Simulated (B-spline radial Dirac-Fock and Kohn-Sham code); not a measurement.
# X-ray lines that fill the K vacancy in Bh⁺

System: bohrium as Bh⁺, [Rn] 5f14 6d4 7s2 (predicted ground configuration).

Input of the calculation (task.json; shells as n, l, electrons):

```json
{"items": [{
  "Z": 107,
  "q": 1,
  "cfg": [[1, 0, 2], [2, 0, 2], [2, 1, 6], [3, 0, 2], [3, 1, 6], [3, 2, 10], [4, 0, 2], [4, 1, 6], [4, 2, 10], [4, 3, 14], [5, 0, 2], [5, 1, 6], [5, 2, 10], [5, 3, 14], [6, 0, 2], [6, 1, 6], [6, 2, 4], [7, 0, 2]],
  "A": 270,
  "rrms": 5.9733,
  "do": ["binding", "quiet", "decay"],
  "holes": ["K", "L1", "L2", "L3", "M1", "M2", "M3", "M4", "M5", "N1", "N2", "N3", "N4", "N5", "N6", "N7"]
}]}
```

Command: `python xray_run.py task.json out`

Level of theory: a relativistic independent-particle model: LDA orbitals of the hole state, radiative multipoles to third order, Auger rates from the Coulomb interaction with a continuum orbital, Dirac-Fock energies; a radial atomic solver.

```csv
line,multipole,energy (eV),rate (s⁻¹),share (%)
K-L1,M1,135058.0,9.53e+14,0.381
Kα2,E1,136103.3,7.77e+16,31.1
Kα1,E1,144385.9,1.14e+17,45.6
K-M1,M1,159828.0,3.09e+14,0.123
Kβ3,E1,160312.0,1.32e+16,5.28
Kβ1,E1,162307.5,2.73e+16,10.9
Kβ5'',E2,163042.6,6.49e+14,0.260
Kβ5',E2,163399.5,6.66e+14,0.266
K-N1,M1,166298.4,9.50e+13,0.0380
Kβ2'',E1,166528.5,3.41e+15,1.36
Kβ2',E1,167090.5,7.63e+15,3.05
K-N4,E2,167446.2,2.13e+14,0.0850
K-N5,E2,167541.4,2.20e+14,0.0880
K-O2,E1,168304.8,9.39e+14,0.375
K-O3,E1,168456.5,2.10e+15,0.838
K-O4,E2,168604.1,5.40e+13,0.0216
K-O5,E2,168626.5,5.53e+13,0.0221
K-P2,E1,168769.5,1.86e+14,0.0744
K-P3,E1,168798.3,3.66e+14,0.147
```

The listed lines hold 100.0 % of the radiative rate. The radiative width is 165 eV in the length form and 169 eV in the velocity form; the two differ because the transition energies are not eigenvalue differences of the potential that gave the orbitals. Kα2/Kα1 is 0.682 and Kβ/Kα is 0.300.
